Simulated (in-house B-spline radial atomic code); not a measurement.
Ionisation energies along the 24-electron series, configuration [Ar] 3d6, as differences of self-consistent energies. Dirac energy differences include first-order Breit, QED and recoil terms. NIST's values go from ground level to ground level; the uncertainty of those that are theory runs from under 0.1 % in few-electron ions to several per cent in heavy many-electron ones. Computed with a B-spline radial code for spherical atoms: Dirac-Hartree-Fock, average of the configuration, finite nuclei.

For ions that NIST doesn't list, the configuration is carried over from the isoelectronic series.

```
  ion  configuration after  ionisation energy (eV)  IE/(q+1)² (eV)  Breit and QED recoil part (eV)  tabulated value (eV)    tabulated kind  computed minus tabulated (eV)
Sg82+             [Ar] 3d5                 11662.9           1.693                         -13.605                 11510  tabulated theory                            153
Bh83+             [Ar] 3d5                 11937.2          1.6918                         -14.095                 11780  tabulated theory                            157
Hs84+             [Ar] 3d5                 12214.9          1.6906                         -14.598                 12040  tabulated theory                            175
Mt85+             [Ar] 3d5                 12495.9          1.6895                         -15.114                 12320  tabulated theory                            176
Ds86+             [Ar] 3d5                 12780.3          1.6885                         -15.641                 12600  tabulated theory                            180
Rg87+             [Ar] 3d5                 13068.0          1.6875                          -16.18                     -                 -                              -
Cn88+             [Ar] 3d5                 13359.0          1.6865                         -16.731                     -                 -                              -
Fl90+             [Ar] 3d5                 13951.3          1.6847                         -17.868                     -                 -                              -
Mc91+             [Ar] 3d5                 14252.5          1.6839                         -18.453                     -                 -                              -
Lv92+             [Ar] 3d5                 14557.1          1.6831                          -19.05                     -                 -                              -
Ts93+             [Ar] 3d5                 14865.1          1.6823                         -19.658                     -                 -                              -
Og94+             [Ar] 3d5                 15176.4          1.6816                         -20.277                     -                 -                              -
```

Where a p, d or f electron is removed, the computed value is a mean over both j, so it misses the tabulated one by a part of the spin-orbit splitting; averaging over terms and missing correlation add to the gap, relatively most at low charge.

Timing: 24 timed runs behind this took 0.32 to 0.89 s of wall time each (median 0.54 s), on one thread (processor not recorded).
